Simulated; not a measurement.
The same redistribution along the group Mg, Zn, Cd.

Computed with an electronic-structure code on PBE0-D4/def2-TZVP structures; ΔE is electronic, products minus reactants. CBS: MP2 limit from def2 TZ/QZ plus the TZ coupled-cluster correction, frozen cores. Functionals use def2-TZVPP. def2 core potentials past Kr. For Cd, Mg outer-core shells are correlated without core-valence functions, which leaves a few kJ/mol of doubt a bond. Scalar relativity is left out up to krypton. One conformer a species, not always the lowest.

```csv
reaction,CCSD(T)/CBS(def2) (eV)
`[SiH3][O][Mg][Cl]` + `CO[SiH](C)Cl` → `CO[SiH]([SiH3])Cl` + `C[O][Mg][Cl]`,2.45
`[SiH3][O][Zn][Cl]` + `CO[SiH](C)Cl` → `CO[SiH]([SiH3])Cl` + `C[O][Zn][Cl]`,?
`[SiH3][O][Cd][Cl]` + `CO[SiH](C)Cl` → `CO[SiH]([SiH3])Cl` + `C[O][Cd][Cl]`,2.37
```

Question: Fill in the missing values. (Best estimate.)

Answer: The calculation gave: `[SiH3][O][Zn][Cl]` + `CO[SiH](C)Cl` → `CO[SiH]([SiH3])Cl` + `C[O][Zn][Cl]`: +2.39 eV.

Largest T1 diagnostic: 0.016, for `C[O][Cd][Cl]`.

Wall-clock times of runs on species here: CCSD(T)/def2-TZVPP single point (6 runs), 12 s to 3.7 min each. They ran on 2 to 4 threads of various Arm Neoverse and Intel Xeon processors (where recorded). Some shared hosts; development build.
